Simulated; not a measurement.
Q: The mean radii <r> (bohr) of the occupied orbitals of an atom or ion are listed with their occupations. Method: scalar-relativistic Kohn-Sham, exchange-only LDA, spin-polarised, spherical densities, point nucleus; computed with a radial shooting solver on a logarithmic mesh with Libxc functionals.

| orbital | occ. | <r> |
|---|---|---|
| 1s down | 1 | 0.01480 |
| 1s up | 1 | 0.01480 |
| 2s up | 1 | 0.06221 |
| 2s down | 1 | 0.06221 |
| 2p up | 3 | 0.05720 |
| 2p down | 3 | 0.05720 |
| 3s up | 1 | 0.1601 |
| 3s down | 1 | 0.1600 |
| 3p up | 3 | 0.1630 |
| 3p down | 3 | 0.1628 |
| 3d up | 5 | 0.1478 |
| 3d down | 5 | 0.1476 |
| 4s up | 1 | 0.3374 |
| 4s down | 1 | 0.3378 |
| 4p up | 3 | 0.3562 |
| 4p down | 3 | 0.3568 |
| 4d up | 5 | 0.3614 |
| 4d down | 5 | 0.3623 |
| 4f up | 6 | 0.3427 |

Name the element and its charge. Open shells, if any, are filled with parallel spins first.

A: Z = 87, francium, charge +35: Fr35+ in [Kr] 4d10 4f6. The 1s radius gives Z: for a bare nucleus <r> = (2 gamma + 1)/(2Z) with gamma = sqrt(1 - (Z/c)^2), 0.01463 bohr for Z = 87, and screening makes it slightly larger (0.01480 here). The occupations add up to 52, and the charge is Z minus that.

Timing: the calculation behind this took 0.22 s of wall time on one thread (processor not recorded).
